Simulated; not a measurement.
Species: N3+. Configuration: [He] 2s1.75 2p0.25 (fractional occupations, a model configuration). Calculated with a radial shooting solver on a logarithmic mesh with Libxc functionals: non-relativistic Kohn-Sham, LDA (Slater exchange, Perdew-Wang correlation), spin-polarised, spherical densities, point nucleus; open shells are filled with parallel spins first.

Normalised radial functions P(r) = r R(r), r in bohr:

r        1s down  2s down
0.01587   0.4963   0.1373
0.02002   0.6081   0.1681
0.02504   0.7346   0.2028
0.03158   0.8852   0.2439
0.03951   1.0481   0.2880
0.04983   1.2307   0.3364
0.06234   1.4124   0.3830
0.07799   1.5869   0.4246
0.09836   1.7415   0.4549
0.1231    1.8429   0.4622
0.1552    1.8726   0.4345
0.1942    1.8075   0.3609
0.2429    1.6401   0.2306
0.3063    1.3682   0.0318
0.3832    1.0429  -0.2135
0.4833    0.6956  -0.4958
0.6046    0.4060  -0.7512
0.7564    0.1980  -0.9341
0.954     0.0744  -0.9934
1.193     0.0217  -0.9031
1.505     0.0042  -0.6868
1.883     0.0006  -0.4334
2.375     0.0000  -0.2107
2.971     0.0000  -0.0789
3.717     0.0000  -0.0209
4.687     0.0000  -0.0034
5.864     0.0000  -0.0003
7.396     0.0000  0.0000
9.252     0.0000  0.0000

1s down: eigenvalue -446.54 eV, 0 radial nodes, <r> = 0.230 bohr, 90 % of the charge inside 0.413 bohr. 2s down: eigenvalue -66.751 eV, 1 radial node at r = 0.316 bohr, <r> = 1.12 bohr, 90 % of the charge inside 1.73 bohr.

Time and hardware: the calculation behind this took 0.08 s on one thread (processor not recorded).
